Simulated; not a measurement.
Reactions of `N[SiH2]CS`.

Calculated with an electronic-structure code (gas phase, PBE0-D4/def2-TZVP geometries, no zero-point term in ΔE). CCSD(T)/CBS is the MP2 limit (def2-TZVPP, def2-QZVPP) plus CCSD(T) − MP2 in def2-TZVPP, frozen cores. This one scheme is used for every species. Functionals use def2-TZVPP. Triplets are unrestricted, without spin–orbit coupling. Elements past krypton have def2 core potentials. For Ge, I outer-core shells are correlated without core-valence functions, which leaves a few kJ/mol of doubt a bond. Scalar relativity is left out up to krypton. One conformer a species, not always the lowest.

```
                                                           reaction  CCSD(T)/CBS(def2) (eV)
                              `N[SiH2]CS` + H₂O → `O[SiH2]CS` + NH₃                   -0.46
`N[SiH2]CS` + `[F][Al]([F])[I]` → `SC[SiH2]I` + `[NH2][Al]([F])[F]`                       ?
                        `N[SiH2]CS` + `BOCO` → `N[SiH2]OCO` + `BCS`                    0.40
                                          `N[SiH2]CS` → `NCS[SiH3]`                    0.73
         `N[SiH2]CS` + `CNB(C)[SiH3]` → `C[SiH](N)CS` + `CNB[SiH3]`                   -0.12
                                     `N[SiH2]CS` → `NCS` + `[SiH2]`                    3.74
                                     `N[SiH2]CS` → CH₃SH + `N[SiH]`                       ?
                         `N[SiH2]CS` + `C=N` → `C=N[SiH2]N` + CH₃SH                       ?
                       `N[SiH2]CS` → `[CH2]` (triplet) + `N[SiH2]S`                    3.73
            `N[SiH2]CS` + `[OH][GeH3]` → `N[SiH2][O][GeH3]` + CH₃SH                   -1.26
```

(1) Fill in the missing values. (Estimate.)

Largest T1 diagnostic: 0.015, for `N[SiH]`.

## Answers

(1) Computed: `N[SiH2]CS` + `[F][Al]([F])[I]` → `SC[SiH2]I` + `[NH2][Al]([F])[F]`: +0.08 eV; `N[SiH2]CS` → CH₃SH + `N[SiH]`: +1.64 eV; `N[SiH2]CS` + `C=N` → `C=N[SiH2]N` + CH₃SH: -0.46 eV.

Wall-clock times of runs on species here (3 to 15 atoms): PBE0-D4/def2-TZVPP single point (24 runs), 0.2 to 4.3 s each; PBE0-D4/def2-TZVP relaxation (24 runs), 0.8 to 80 s each; MP2/def2-QZVPP single point (16 runs), 6.5 to 46 s each; PBE0-D4/def2-TZVP vibrational analysis (21 runs), 0.8 s to 4.3 min each. They ran on 2 to 4 threads of various AMD EPYC, Arm Neoverse and Intel Xeon processors (where recorded). Some hosts were shared, and the program was a development build.
